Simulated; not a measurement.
Values are calculated unless marked as measured or tabulated.
The einsteinium ion Es22+, 77 electrons, occupied as [Xe] 4f14 5d9.

Code: a radial shooting solver on a logarithmic mesh with Libxc functionals. Model: Dirac Kohn-Sham, LB94 model potential, spin-unpolarised, spherical densities, finite nucleus; open shells fill j = l - 1/2 first; Fermi nuclear charge, rms radius 5.85 fm (estimated from 0.836 A^(1/3) + 0.57 fm).

Energy parts (eV):
part                   energy
kinetic            1179705.77
electron-nucleus  -2383766.05
Hartree             298577.60
(The LB94 potential has no energy functional, so no total or exchange-correlation energy is given.)

Orbitals (lengths in bohr, moments of r in powers of bohr; <r^-3> diverges for s and p1/2; r(90%) holds 90 % of the orbital's charge):
orbital  occ.  eigenvalue (eV)      <r>  r(90%)  <r^-3>       <r^4>  small-component weight
1s1/2       2        -139530.3  0.01219  0.0228       -   1.308e-07                1.52e-01
2s1/2       2        -27265.65  0.05023  0.0800       -  0.00001701                3.63e-02
2p1/2       2        -26436.00  0.04014  0.0687       -   9.433e-06                3.66e-02
2p3/2       4        -20847.48  0.05139  0.0836   46540  0.00002045                2.99e-02
3s1/2       2        -7441.141   0.1313   0.194       -   0.0006029                1.26e-02
3p1/2       2        -7048.624   0.1226   0.186       -   0.0005015                1.26e-02
3p3/2       4        -5736.624   0.1426   0.214   11930   0.0008769                1.06e-02
3d3/2       4        -5109.806   0.1224   0.190    2141   0.0005441                1.05e-02
3d5/2       6        -4855.591   0.1282   0.198    1571   0.0006350                1.01e-02
4s1/2       2        -2354.626   0.2833   0.406       -     0.01177                4.71e-03
4p1/2       2        -2171.552   0.2800   0.406       -     0.01168                4.63e-03
4p3/2       4        -1816.669   0.3181   0.458    3277     0.01907                3.86e-03
4d3/2       4        -1523.982   0.3116   0.460   564.8     0.01900                3.66e-03
4d5/2       6        -1460.265   0.3224   0.475   402.0     0.02160                3.48e-03
4f5/2       6        -1076.322   0.3041   0.466   105.0     0.01973                3.16e-03
4f7/2       8        -1058.470   0.3092   0.473   97.26     0.02095                3.09e-03
5s1/2       2        -919.5085   0.5643   0.793       -      0.1745                1.73e-03
5p1/2       2        -842.3776   0.5777   0.817       -      0.1954                1.64e-03
5p3/2       4        -742.5927   0.6476   0.912   928.5      0.3036                1.37e-03
5d3/2       4        -625.1856   0.6855   0.977   146.9      0.3946                1.21e-03
5d5/2       5        -608.7998   0.7049    1.00   104.3      0.4387                1.15e-03

The highest occupied level is 5d5/2 at -608.80 eV. Summed over all electrons, <r^2> = 12.13 bohr^2, which gives a Langevin (diamagnetic) susceptibility term of -9.61 x 10^-6 cm^3/mol. The electron density at the nucleus is 1.121e+07 e/bohr^3. For comparison, the ionisation energy in NIST's Atomic Spectra Database is 606 eV (theoretical). In exact Kohn-Sham theory the highest level is minus the ionisation energy, but local and semilocal functionals leave it too shallow, through self-interaction and a potential that decays too fast; potentials with the right tail come closer. The density falls to 0.001 e/bohr^3 at r = 1.67 bohr.

Beside tabulated values, note that spin-unpolarised runs miss the spin-polarisation part of the exchange energy of open shells.

Run time: the run behind this took 0.2 s of wall time on one thread (processor not recorded).
